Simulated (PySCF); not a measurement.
# Levels of Po⁺ from EOM-EA-GCCSD

Reference: closed-shell Po²⁺, [Xe] 4f14 5d10 6s2 6p2; 6p1/2 filled at m_j = -1/2, +1/2; one electron is added. Calculated with PySCF 2.14, two-component X2C-1e with screened spin-orbit coupling, x2c-TZVPPall-2c with one added diffuse shell each of s, p, d, f type (12s12p10d4f, 126 functions); frozen [Kr] 4d10 4f14; the 26 highest virtual spinors dropped; of the others 108 kept and the rest restored at second order. No Breit or QED terms. Binding energies in eV.

```
level  Koopmans  second order  EOM-CCSD
6p3/2    14.995        16.056    15.907
7s1/2     7.811         8.371     8.337
6d3/2     6.560         7.040     7.044
7p1/2     6.181         6.432     6.429
6d5/2     6.044         6.618     6.658
7p3/2     5.623         5.877     5.863
5f5/2     2.036         2.231     2.326
```

Electric-dipole lines between these computed levels:

```json
{"lower": "6p3/2", "upper": "7s1/2", "ΔE (eV)": "7.570", "vacuum wavelength (nm)": "163.8"}
{"lower": "6p3/2", "upper": "6d3/2", "ΔE (eV)": "8.863", "vacuum wavelength (nm)": "139.9"}
{"lower": "6p3/2", "upper": "6d5/2", "ΔE (eV)": "9.249", "vacuum wavelength (nm)": "134.1"}
{"lower": "7s1/2", "upper": "7p1/2", "ΔE (eV)": "1.908", "vacuum wavelength (nm)": "649.8"}
{"lower": "7s1/2", "upper": "7p3/2", "ΔE (eV)": "2.474", "vacuum wavelength (nm)": "501.2"}
{"lower": "6d3/2", "upper": "7p1/2", "ΔE (eV)": "0.615", "vacuum wavelength (nm)": "2015"}
{"lower": "6d3/2", "upper": "7p3/2", "ΔE (eV)": "1.181", "vacuum wavelength (nm)": "1050"}
{"lower": "6d3/2", "upper": "5f5/2", "ΔE (eV)": "4.718", "vacuum wavelength (nm)": "262.8"}
{"lower": "6d5/2", "upper": "7p3/2", "ΔE (eV)": "0.796", "vacuum wavelength (nm)": "1558"}
{"lower": "6d5/2", "upper": "5f5/2", "ΔE (eV)": "4.333", "vacuum wavelength (nm)": "286.2"}
```

Quantum defects δ = n − Z_c √(13.6057 eV / E) with Z_c = 2: 6p3/2 4.150, 7s1/2 4.445, 6d3/2 3.220, 7p1/2 4.090, 6d5/2 3.141, 7p3/2 3.953, 5f5/2 0.163.

For comparison, the ionisation energy of Po⁺ is 19.3 ± 1.7 eV (semi-empirical (NIST evaluation); NIST Atomic Spectra Database, ionization energies).

The highest levels are limited by the diffuse functions of the basis.

Timing: the PySCF run behind this took 81 s of wall time on 4 threads of Arm Neoverse V2. The host was shared with other jobs, which can slow a run. Work shared with other runs, such as the integrals, isn't counted.
